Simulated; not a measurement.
Born–Oppenheimer molecular dynamics of F2GeH6OSi (11 atoms, charge 0, multiplicity 1). It starts at the highest image of a converged band. Of that band: The profile has 2 maxima (images 2, 4) with wells between them (image 3): this band takes more than one step, which may be the mechanism or a detour left from its start path. Neighbouring images differ by up to 1.3 eV, so the band resolves the path poorly. A vibrational analysis at the climbing image gives one clearly imaginary mode, 1217i cm⁻¹: a first-order saddle point.

These are results of RKS PBE-D4/def2-SVP, not measurements.

```
ensemble                      : NVE (velocity Verlet)
time step                     : 0.5 fs
steps asked                   : 200
starting velocities drawn for : 100 K
seed                          : 2561
```

First frame:

```xyz
11
Properties=species:S:1:pos:R:3
Ge -0.139 0.116 -0.071
H -0.357 0.835 1.603
H 1.235 -0.538 0.182
F -0.150 1.742 -0.719
F -0.709 -0.696 -1.546
O -1.717 -0.601 0.835
Si -3.174 -1.244 0.162
H -2.865 -2.574 -0.447
H -4.111 -1.392 1.323
H -3.739 -0.292 -0.847
H -1.250 0.212 1.564
```

(1) What does the run give?

(2) What happens to the structure?

(3) How do temperature and energy run in time?

## Answers

(1) All steps were run.

- steps done: 200
- time covered: 100 fs
- mean temperature over the second half: 959 K
- spread of the potential energy over the second half: 11.0 meV per atom
- mean potential energy of the second half above the start: -90.9 meV per atom

The conserved energy stayed within 0.039 meV per atom of its start (net change -0.011 meV per atom), so the integration is sound. The kinetic energy rose, since the run started high on the potential surface and went downhill. It ends in pieces (F2GeH4OSi + H2), so much of that is their flight and rotation, not heat. A run of 0.1 ps of so small a system gives no equilibrium averages. The orbitals stay closed-shell, which can raise the energy where a bond breaks towards radicals; this wasn't checked here.

(2) Between its relaxed ends the band would form Ge1–O6, H2–H11 and break Ge1–H2, O6–H11. These pairs go: Ge1–O6 1.96 → 1.67 Å, H2–H11 1.09 → 0.76 Å, Ge1–H2 1.84 → 8.70 Å, O6–H11 1.19 → 8.81 Å. In the last frame they stand as after the step (other bonds may differ from the relaxed reactants and products). It ends as F2GeH4OSi + H2. Pairs count as bonded within 1.25 times the sum of covalent radii (0.12 Å more for H–H). Another seed would give other details.

(3) 
```json
{"time (fs)": "0", "T (K)": "100", "potential energy less start (eV)": "0.000", "conserved less start (meV/atom)": "0.00"}
{"time (fs)": "5", "T (K)": "82", "potential energy less start (eV)": "0.022", "conserved less start (meV/atom)": "0.03"}
{"time (fs)": "10", "T (K)": "189", "potential energy less start (eV)": "-0.104", "conserved less start (meV/atom)": "0.02"}
{"time (fs)": "15", "T (K)": "524", "potential energy less start (eV)": "-0.494", "conserved less start (meV/atom)": "-0.02"}
{"time (fs)": "20", "T (K)": "831", "potential energy less start (eV)": "-0.851", "conserved less start (meV/atom)": "0.00"}
{"time (fs)": "25", "T (K)": "1009", "potential energy less start (eV)": "-1.057", "conserved less start (meV/atom)": "0.01"}
{"time (fs)": "30", "T (K)": "1066", "potential energy less start (eV)": "-1.123", "conserved less start (meV/atom)": "-0.02"}
{"time (fs)": "35", "T (K)": "1042", "potential energy less start (eV)": "-1.096", "conserved less start (meV/atom)": "0.01"}
{"time (fs)": "40", "T (K)": "1111", "potential energy less start (eV)": "-1.176", "conserved less start (meV/atom)": "0.01"}
{"time (fs)": "45", "T (K)": "1145", "potential energy less start (eV)": "-1.216", "conserved less start (meV/atom)": "0.00"}
{"time (fs)": "50", "T (K)": "1121", "potential energy less start (eV)": "-1.187", "conserved less start (meV/atom)": "0.01"}
{"time (fs)": "55", "T (K)": "1164", "potential energy less start (eV)": "-1.238", "conserved less start (meV/atom)": "-0.01"}
{"time (fs)": "60", "T (K)": "1086", "potential energy less start (eV)": "-1.147", "conserved less start (meV/atom)": "0.01"}
{"time (fs)": "65", "T (K)": "933", "potential energy less start (eV)": "-0.968", "conserved less start (meV/atom)": "0.02"}
{"time (fs)": "70", "T (K)": "869", "potential energy less start (eV)": "-0.895", "conserved less start (meV/atom)": "-0.01"}
{"time (fs)": "75", "T (K)": "844", "potential energy less start (eV)": "-0.865", "conserved less start (meV/atom)": "0.01"}
{"time (fs)": "80", "T (K)": "861", "potential energy less start (eV)": "-0.885", "conserved less start (meV/atom)": "0.02"}
{"time (fs)": "85", "T (K)": "905", "potential energy less start (eV)": "-0.937", "conserved less start (meV/atom)": "-0.02"}
{"time (fs)": "90", "T (K)": "915", "potential energy less start (eV)": "-0.948", "conserved less start (meV/atom)": "0.00"}
{"time (fs)": "95", "T (K)": "966", "potential energy less start (eV)": "-1.008", "conserved less start (meV/atom)": "0.02"}
{"time (fs)": "100", "T (K)": "952", "potential energy less start (eV)": "-0.992", "conserved less start (meV/atom)": "-0.01"}
```

Time of the run: 4 min on 4 threads of Arm Neoverse V2, with other jobs on the host, peak memory 0.19 GiB.
